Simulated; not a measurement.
Values are calculated unless marked as measured or tabulated.
Au6+, configuration [Xe] 4f14 5d(3/2: 4, 5/2: 0) 6p(1/2: 1, 3/2: 0) (not the ground configuration).

Code: a radial shooting solver on a logarithmic mesh with Libxc functionals. Model: Dirac Kohn-Sham, BLYP, spin-unpolarised, spherical densities, finite nucleus; Fermi nuclear charge, rms radius 5.4371 fm.

Energy parts (Ry):
part                       energy
total                 -38069.4372
kinetic                43712.4406
electron-nucleus      -95362.9372
Hartree                14307.1637
exchange-correlation    -726.1044

Orbitals (lengths in bohr, moments of r in powers of bohr; <r^-3> diverges for s and p1/2; r(90%) holds 90 % of the orbital's charge):
| orbital | occ. | eigenvalue (Ry) | r(90%) | <r^-3> | <r^2> |
|---|---|---|---|---|---|
| 1s1/2 | 2 | -5932.236 | 0.0308 | - | 0.0003934 |
| 2s1/2 | 2 | -1051.710 | 0.110 | - | 0.005939 |
| 2p1/2 | 2 | -1009.178 | 0.0967 | - | 0.004201 |
| 2p3/2 | 4 | -874.2368 | 0.108 | 20520 | 0.005389 |
| 3s1/2 | 2 | -253.5042 | 0.270 | - | 0.03857 |
| 3p1/2 | 2 | -234.3036 | 0.261 | - | 0.03516 |
| 3p3/2 | 4 | -204.5235 | 0.283 | 4770 | 0.04158 |
| 3d3/2 | 4 | -172.5163 | 0.256 | 833.1 | 0.03189 |
| 3d5/2 | 6 | -166.1138 | 0.263 | 690.9 | 0.03363 |
| 4s1/2 | 2 | -60.41584 | 0.584 | - | 0.1871 |
| 4p1/2 | 2 | -52.21211 | 0.595 | - | 0.1908 |
| 4p3/2 | 4 | -45.06392 | 0.643 | 1148 | 0.2235 |
| 4d3/2 | 4 | -31.60947 | 0.674 | 179.8 | 0.2359 |
| 4d5/2 | 6 | -30.27742 | 0.691 | 145.8 | 0.2475 |
| 5s1/2 | 2 | -14.67363 | 1.30 | - | 0.9291 |
| 4f5/2 | 6 | -13.00939 | 0.790 | 30.45 | 0.2930 |
| 4f7/2 | 8 | -12.72739 | 0.801 | 28.93 | 0.3011 |
| 5p1/2 | 2 | -11.93834 | 1.40 | - | 1.065 |
| 5p3/2 | 4 | -10.62176 | 1.51 | 210.7 | 1.250 |
| 5d3/2 | 4 | -6.71834 | 1.86 | 23.98 | 1.826 |
| 5d5/2 | 0 | -6.54313 | 1.90 | 19.37 | 1.912 |
| 6p1/2 | 1 | -4.45829 | 3.03 | - | 5.169 |
| 6p3/2 | 0 | -4.16930 | 3.22 | 47.53 | 5.854 |

The highest occupied level is 6p1/2 at -60.658 eV. The configuration is held as typed, so some empty levels lie below it. Summed over all electrons, <r^2> = 30.39 bohr^2, which gives a Langevin (diamagnetic) susceptibility term of -24.1 x 10^-6 cm^3/mol. The electron density at the nucleus is 2.144e+06 e/bohr^3. The density falls to 0.001 e/bohr^3 at r = 3.31 bohr.

Timing: the calculation behind this needed 0.15 s of wall time on one thread (processor not recorded).
